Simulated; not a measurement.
U15+, configuration [Xe] 4f14 5d9.

All-electron calculation, non-relativistic Kohn-Sham, LB94 model potential, spin-polarised, spherical densities, point nucleus; open shells are filled with parallel spins first (spin-orbit coupling, left out, can overturn this in heavy ions); relativity is left out, which matters for an element this heavy. Program: a radial shooting solver on a logarithmic mesh with Libxc functionals.

Energy parts (eV):
part                   energy
kinetic             697799.84
electron-nucleus  -1634171.71
Hartree             251173.93
(The LB94 potential has no energy functional, so no total or exchange-correlation energy is given.)

Orbitals (lengths in bohr, moments of r in powers of bohr):
orbital  occ.  eigenvalue (eV)      <r^2>  <1/r>
1s down     1        -100955.7  0.0003603  91.48
1s up       1        -100955.7  0.0003603  91.48
2s up       1        -17744.79   0.005530  21.69
2s down     1        -17744.66   0.005530  21.69
2p up       3        -17184.55   0.004058  21.76
2p down     3        -17184.49   0.004058  21.76
3s up       1        -4678.241    0.03329  8.543
3s down     1        -4678.198    0.03329  8.543
3p up       3        -4402.223    0.03035  8.513
3p down     3        -4402.152    0.03035  8.513
3d up       5        -3884.660    0.02296  8.467
3d down     5        -3884.508    0.02296  8.467
4s up       1        -1379.197     0.1499  3.858
4s down     1        -1379.087     0.1499  3.857
4p up       3        -1251.399     0.1503  3.786
4p down     3        -1251.287     0.1504  3.785
4d up       5        -1012.865     0.1490  3.643
4d down     5        -1012.751     0.1490  3.642
4f up       7        -682.9264     0.1395  3.417
4f down     7        -682.8395     0.1396  3.416
5s up       1        -496.6132     0.6132  1.829
5s down     1        -496.2059     0.6124  1.831
5p up       3        -446.2779     0.6612  1.748
5p down     3        -445.8251     0.6604  1.750
5d up       5        -357.3209     0.7850  1.578
5d down     4        -356.7958     0.7841  1.580

The highest occupied level is 5d down at -356.80 eV. The density falls to 0.001 e/bohr^3 at r = 1.98 bohr. Spin moment in Bohr magnetons: 1.

Time and hardware: the calculation behind this took 0.22 s (wall time) on one thread (processor not recorded).
